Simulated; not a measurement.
All-electron atom: No65+ in [Kr] 4d1. All-electron calculation, non-relativistic Kohn-Sham, LB94 model potential, spin-polarised, spherical densities, point nucleus; open shells are filled with parallel spins first (spin-orbit coupling, left out, can overturn this in heavy ions); relativity is left out, which matters for an element this heavy. Program: a radial shooting solver on a logarithmic mesh with Libxc functionals.

Normalised radial functions P(r) = r R(r), r in bohr:

r	3d up	4s up
0.0007065	0.0000	0.1334
0.0007966	0.0000	0.1490
0.000891	0.0000	0.1650
0.001005	0.0001	0.1838
0.001133	0.0001	0.2045
0.001277	0.0001	0.2270
0.00144	0.0002	0.2516
0.001624	0.0003	0.2781
0.001831	0.0004	0.3067
0.002064	0.0006	0.3372
0.002327	0.0008	0.3693
0.002603	0.0011	0.4007
0.002935	0.0016	0.4354
0.003309	0.0022	0.4705
0.003731	0.0031	0.5054
0.004207	0.0044	0.5390
0.004743	0.0062	0.5700
0.005348	0.0087	0.5968
0.006029	0.0123	0.6174
0.006798	0.0171	0.6295
0.007604	0.0233	0.6307
0.008573	0.0323	0.6185
0.009666	0.0447	0.5891
0.0109	0.0615	0.5394
0.01229	0.0842	0.4664
0.01385	0.1146	0.3677
0.01562	0.1549	0.2421
0.01761	0.2080	0.0899
0.01986	0.2771	-0.0859
0.02221	0.3591	-0.2660
0.02504	0.4696	-0.4669
0.02824	0.6073	-0.6624
0.03184	0.7757	-0.8342
0.0359	0.9771	-0.9604
0.04047	1.2119	-1.0174
0.04563	1.4772	-0.9825
0.05145	1.7662	-0.8383
0.05801	2.0667	-0.5785
0.06489	2.3420	-0.2399
0.07316	2.6099	0.1974
0.08249	2.8243	0.6606
0.093	2.9586	1.0776
0.1049	2.9893	1.3655
0.1182	2.9015	1.4456
0.1333	2.6929	1.2636
0.1503	2.3771	0.8100
0.1695	1.9834	0.1342
0.1895	1.5822	-0.6020
0.2137	1.1601	-1.3650
0.241	0.7864	-1.9545
0.2717	0.4884	-2.2601
0.3063	0.2750	-2.2437
0.3454	0.1386	-1.9515
0.3894	0.0617	-1.4944
0.4391	0.0239	-1.0049
0.495	0.0079	-0.5888
0.5537	0.0024	-0.3127
0.6243	0.0005	-0.1357
0.7039	0.0001	-0.0493
0.7936	0.0000	-0.0147
0.8948	0.0000	-0.0035

3d up: eigenvalue -8694.8 eV, 0 radial nodes, <r> = 0.122 bohr, 90 % of the charge inside 0.186 bohr. 4s up: eigenvalue -4781.3 eV, 3 radial nodes at r = 0.0188, 0.0694, 0.173 bohr, <r> = 0.287 bohr, 90 % of the charge inside 0.404 bohr.

The run behind this took 0.13 s of wall time on one thread (processor not recorded).
